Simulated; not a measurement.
Two isomers of C2H5NOSe: A = `NCC(=O)[SeH]`, B = `NC(=O)C[SeH]`.

Isolated molecules relaxed with PBE0-D4/def2-TZVP; ΔE leaves out vibrations. CBS: MP2 limit from def2 TZ/QZ plus the TZ coupled-cluster correction, frozen cores. Functionals use def2-TZVPP. B3LYP here is the variant with VWN-RPA as its local correlation; programs differ in this. For Se outer-core shells are correlated without core-valence functions, which leaves a few kJ/mol of doubt a bond. Scalar relativity is left out up to krypton. Each species was taken in one conformer, which may not be the lowest.

A:

Z-matrix (Å, degrees):
```
C
C 1 1.524
N 1 1.433 2 115.4
H 1 1.095 2 107.3 3 -123.3
H 1 1.095 2 107.3 3 123.3
Se 2 1.950 1 116.1 3 -180.0
O 2 1.192 1 124.3 3 0.1
H 3 1.012 1 110.5 2 58.7
H 3 1.013 1 110.5 2 -58.8
H 6 1.470 2 95.0 1 -0.0
```

B:

```xyz
10

N     1.0182   -0.4474   -0.9607
C     0.8171    0.3701    0.0905
O     1.5956    1.2347    0.4331
C    -0.4397    0.1375    0.9118
Se   -1.9428   -0.7882    0.0764
H     0.3057   -1.0968   -1.2491
H     1.8470   -0.3193   -1.5140
H    -0.7672    1.0977    1.3029
H    -0.1693   -0.4889    1.7649
H    -2.2646    0.3007   -0.8556
```

Task: Which isomer does CCSD(T)/CBS put lower? Give the gap. (Best estimate.)

Result: Computed: B, by 14.3 kcal/mol.

Task: Give E(B) − E(A) in kcal/mol with ωB97M-V, B3LYP-D4, MP2/def2-TZVPP, B3LYP, CCSD/def2-TZVPP, PBE-D4, r2SCAN-D4. (Best estimate.)

Result: Computed: ωB97M-V -15.3, B3LYP-D4 -14.2, MP2/def2-TZVPP -15.0, B3LYP -14.0, CCSD/def2-TZVPP -14.6, PBE-D4 -13.6, r2SCAN-D4 -13.9. None reverses the order clearly.

Largest T1 diagnostic: 0.013.

From PBE to PBE0 (25 % exact exchange), in def2-TZVPP and without D4, E(B) − E(A) moves by −1.7 kcal/mol. In def2-TZVPP, CCSD(T) changes the Hartree–Fock value by +2.2 kcal/mol (the triples alone add +0.5 kcal/mol) and MP2 changes it by +1.3 kcal/mol.

Wall-clock times of runs on species here (10 atoms): PBE-D4/def2-TZVPP single point (2 runs), 2.9 s each; B3LYP-D4/def2-TZVPP single point (2 runs), 5.5 s each; r2SCAN-D4/def2-TZVPP single point (2 runs), 5.5 to 6 s each; wB97M-V/def2-TZVPP single point (2 runs), 13 s each; PBE0-D4/def2-TZVP relaxation (2 runs), 41 s to 3.4 min each; CCSD(T)/def2-TZVPP single point (2 runs), 4 to 4.2 min each. They ran on 4 threads of Arm Neoverse V1. The hosts were shared, and the program was a development build.
